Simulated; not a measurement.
Correlation energies of CH$_{5}$BCl$_{2}$O, SMILES `C[B-]([OH2+])(Cl)Cl` by basis set

```xyz
10

C    -0.9606    0.7610   -0.4435
B    -0.0354   -0.1141    0.4746
O     1.2338   -0.6747   -0.4717
Cl    0.8792    0.7921    1.7878
Cl   -0.7596   -1.6979    1.0655
H    -1.8015    1.1452    0.1389
H    -1.3726    0.1799   -1.2726
H    -0.4248    1.6207   -0.8545
H     2.0402   -0.3705   -0.0260
H     1.2013   -1.6417   -0.3984
```

Charge 0, multiplicity 1. The geometry is a stationary point of PBE0-D4/def2-TZVP. It is one conformer, not always the lowest. Frozen core, restricted reference. CBS rows extrapolate triple and quadruple zeta; past MP2 they add the triple-zeta difference.

```tsv
basis	HF (Eh)	MP2 corr.	CCSD corr.	(T)	CCSD(T) total
def2-SVP	-1059.03211	-0.70626	?	-0.01818	?
def2-TZVPP	?	-0.92770	-0.97724	-0.03941	?
def2-QZVPP	?	-1.00610	–	–	–
CBS(def2)	-1059.54237	-1.06418	?	as TZ	?
```

(1) Fill in the withheld values. (An estimate is asked.)

Results:

(1) The calculation gave: def2-SVP CCSD corr.: -0.75609; def2-SVP CCSD(T) total: -1059.80638; def2-TZVPP HF (Eh): -1059.50640; def2-TZVPP CCSD(T) total: -1060.52305; def2-QZVPP HF (Eh): -1059.53802; CBS(def2) CCSD corr.: -1.11372; CBS(def2) CCSD(T) total: -1060.69550.

Wall-clock times of runs on this molecule (10 atoms): PBE0-D4/def2-SVP single point, 2.4 s on 2 threads; PBE0-D4/def2-TZVP vibrational analysis, 65 s on one NVIDIA H100 GPU, with 2 threads. The processor was AMD EPYC 7R13. The hosts and some GPUs were shared with other jobs. The program was a development build.
